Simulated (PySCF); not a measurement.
Compound: C₅H₁₀P₂Se.
Cartesian coordinates in Å at the PBE0-D3(BJ)/def2-SVP level; atoms count from 1:
```
atom  x, y, z in Å
C1    -2.1423   -1.7578    0.1656
C2    -0.8428   -1.6957    0.4625
P3     0.1190   -0.1658    0.5355
Se4    0.7199    0.3442    2.4835
C5    -0.8806    1.0748   -0.3297
C6    -1.2622    2.2022    0.2697
C7     1.5083   -0.4879   -0.6167
P8     2.5481    1.0389   -0.9224
H9    -2.6833   -2.7081    0.1977
H10   -2.7178   -0.8659   -0.1007
H11   -0.2869   -2.5922    0.7611
H12   -1.1326    0.8636   -1.3761
H13   -1.8471    2.9606   -0.2588
H14   -0.9821    2.3899    1.3135
H15    2.0902   -1.3125   -0.1781
H16    1.0789   -0.8273   -1.5743
H17    3.7426    0.3344   -1.2672
H18    2.9342    1.2230    0.4396
```

Computed with PySCF at PBE0/pcSseg-1, non-relativistic, on one gas-phase PBE0-D3(BJ)/def2-SVP geometry that isn't relaxed in the solvent. The solvent is an IEF-PCM continuum (van der Waals radii × 1.2). The model holds no explicit solvent molecules, cavitation or dispersion. Spin–orbit coupling is left out although an atom past zinc is present.

```
run  E − E(gas) (kJ/mol)  HOMO (eV)  HOMO–LUMO gap (eV)  dipole (D)
gas                 0.00      -6.03                5.00        4.06
  P               -14.40      -6.15                5.20        4.82
  Q               -26.93      -6.29                5.37        5.53
```

Question: The runs were made in chloroform and cyclohexane. Which run belongs to which solvent?

Answer: P = cyclohexane, Q = chloroform. The dielectric constants are 2.017 (cyclohexane), 4.711 (chloroform), and the energy falls further as ε rises. In this model the ground state sees the solvent through ε alone.

Question: How constant is the ratio of the lowering to (ε − 1)/(2ε + 1)?

Answer: 
```csv
solvent,(ε − 1)/(2ε + 1),E − E(gas) (kJ/mol),ratio (kJ/mol),polarisation term (kJ/mol)
cyclohexane,0.202,-14.40,-71.3,-15.74
chloroform,0.356,-26.93,-75.6,-31.80
```

The ratio changes by +6.1 % in size from cyclohexane to chloroform. The polarisation term is half the interaction of the solute with the induced surface charges.

Timing: 3 timed runs behind this (PBE0/pcSseg-1 NMR shielding; inputs of 18 atoms) took 46 to 56 s of wall time each, on one thread of AMD EPYC 7R43. The hosts were shared with other jobs.
